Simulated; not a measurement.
Problem. Charge is removed step by step from the 7s down level of the rutherfordium ion Rf+, starting from [Rn] 5f14 6d1 7s(up 1, down 1). All-electron calculation, scalar-relativistic Kohn-Sham, PBEsol, spin-polarised, spherical densities, point nucleus; open shells are filled with parallel spins first (spin-orbit coupling, left out, can overturn this in heavy ions). Program: a radial shooting solver on a logarithmic mesh with Libxc functionals. At the starting occupation the eigenvalue is -12.245 eV. Estimate the energy to remove one whole electron from this level, the eigenvalue at the end, and how far E(n) bends from a straight line.

Solution. Delta-SCF 15.383 eV; final eigenvalue -18.503 eV; the deviation from the straight line is -0.791 eV at 0.5 electron removed, the largest on the grid computed. Slater's transition state (half an electron removed) gives 15.380 eV. Integrating minus the eigenvalue over the occupation (Janak's theorem) gives 15.391 eV. In this scalar-relativistic scheme the density is built from large components alone, so the theorem holds only approximately. The mean slope of the eigenvalue, de/dn, is 6.26 eV per electron.

Timing: 11 timed runs behind this needed 0.55 to 0.58 s of wall time each (median 0.56 s), on one thread of Arm Neoverse N1. The hosts were shared with other jobs.
